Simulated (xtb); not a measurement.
GaI$_{3}$ (SMILES [I][Ga]([I])[I]), singlet, from a rough starting geometry (GFN-xTB shapes and energies of metal compounds can be far from the true ones).

Here is a job for xtb.
```
$ xtb mol.xyz --gfn 2 --opt vtight --json

# file mol.xyz
4

Ga     0.00190955     0.00187491    -0.02013868
I     -2.05243898    -1.43165027    -0.03716539
I      0.02070455     2.26210817    -1.19294297
I      2.05710238    -0.79142749     1.23806179
```

Task: What does this run give for the dipole moment, HOMO-LUMO gap, total energy at the end of the optimisation?

Result: 
```json
{
  "dipole_moment": "0.00 D",
  "HOMO-LUMO gap": "3.50 eV",
  "total_energy_at_the_end_of_the_optimisation": "-12.832159 Ha"
}
```
